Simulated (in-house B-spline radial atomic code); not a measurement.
**Ionising Db7+ with different functionals**

Computed with an all-electron radial atomic-structure program (B-spline basis): four-component Dirac-Coulomb Hamiltonian, Fermi nucleus of rms radius 5.95995 fm, spin-restricted, spherical fractional occupations for the functionals. The ionisation energy is the difference of two self-consistent energies, [Rn] 5f12 → [Rn] 5f11, without Breit or QED terms; ε is the level of the shell that loses the electron (mean over j). The electron is taken from both j subshells in proportion to 2j + 1, so the result is a j average, not the step between ground levels.

Hybrids are left out here: with spherical fractional occupations of an open shell their exact exchange keeps a self-interaction that integer-occupation calculations don't have.

| method | rung | ΔSCF (eV) | -ε(5f) (eV) |
| --- | --- | --- | --- |
| LDA VWN5 | LDA | 129.53 | 118.38 |
| relativistic LDA | LDA | 129.81 | 118.65 |
| LDA PW92 | LDA | 129.52 | 118.37 |
| LDA exchange-only | LDA | 127.43 | 116.30 |
| PBE | GGA | 129.28 | 118.12 |
| PBEsol | GGA | 129.30 | 118.15 |
| BLYP | GGA | ? | ? |
| RPBE | GGA | 129.24 | 118.08 |
| PW91 | GGA | 129.36 | 118.20 |
| BP86 | GGA | 129.36 | 118.20 |
| AM05 | GGA | ? | ? |
| OLYP | GGA | 130.07 | 118.87 |

Task: What does BLYP give?

Result: ΔSCF 128.94 eV, and -ε(5f) = 117.79 eV.

Task: What does AM05 give?

Result: ΔSCF 129.35 eV, and -ε(5f) = 118.19 eV.

Task: How do they compare with the NIST value?

Result: NIST lists 126 eV ± 2.1 (tabulated theory, ground level to ground level). Errors run from +1.43 to +4.07 eV; all lie within about twice that uncertainty, so the table can't rank the methods.

Cost: 12 timed runs behind this needed 2.4 to 2.9 s of wall time each (median 2.5 s), on one thread (processor not recorded).
